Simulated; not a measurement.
Several starts with the same atoms were relaxed. B2Cl3, drawn as Cl[B]B(Cl)Cl. Multiplicity 2 throughout.

Atoms are numbered as in this geometry, which each start damages in one way:

```xyz
5

Cl     2.5620    -0.3484    -0.0267
B      0.9462    -0.2536    -0.0260
B     -0.5724     0.0169    -0.0049
Cl    -1.0563     1.7331     0.1355
Cl    -1.8794    -1.1480    -0.0780
```
Charge 0, spin multiplicity 2.

Method: PBE0/def2-TZVP, unrestricted.

|  | start | first stationary point | final structure | point group | ΔE (kcal/mol) |
|---|---|---|---|---|---|
| A | all coordinates scaled by 0.88 | minimum | same bonds | C2v | 0.0 |
| B | positions of B2 and Cl5 exchanged | minimum | complex of B2Cl2 + Cl (closest contact Cl···Cl 2.7 Å) | C1 | 120.9 |
| C | bond B2-B3 stretched by 0.5 A | minimum | same bonds | C2v | 0.0 |
| D | bond Cl1-B2 stretched by 0.5 A | minimum | same bonds | C2v | 0.0 |

ΔE is the electronic energy of the final structure above the lowest one found. Bonds are judged by distance (1.2 times the sum of covalent radii, 1.32 for bridging hydrogen, 1.5 where pieces are held stiffly; atoms across a flat four-ring of two O, N, S or halogen bridges, and doubly bridged s-block atoms, are not joined). These are local relaxations, not a global search.
B: <S²> is 1.40 against 0.75 for a pure state, so the energy is that of a mixture of spin states.
B: Which piece holds the spin is not read from the run.
